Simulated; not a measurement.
The gradient vanishes at this geometry of [GaH4]− (point group D4h).

```xyz
5

Ga     0.0000     0.0000     0.0000
H      1.7330     0.0000     0.0000
H      0.0000     1.7330     0.0000
H     -1.7330     0.0000     0.0000
H      0.0000    -1.7330     0.0000
```
Charge -1, spin multiplicity 1.

Question: A frequency calculation with PBE/def2-TZVPD, restricted follows. What does it show?

Answer: First-order saddle, 1466i cm⁻¹. Vibrational wavenumbers (cm⁻¹): 1466i, 711, 803, 803, 874, 1062, 1325, 1325, 1508. The lowest imaginary mode moves mainly H2, H3, H4, H5. Stepping along it and relaxing lowers the energy by 256.4 kJ/mol: the bonds are kept, in a shape that is tetrahedral (that point against this one: Ga–H 1.63 against 1.73 Å; sorted bond angles differing by up to 70°), and the point group is then Td (minimum).
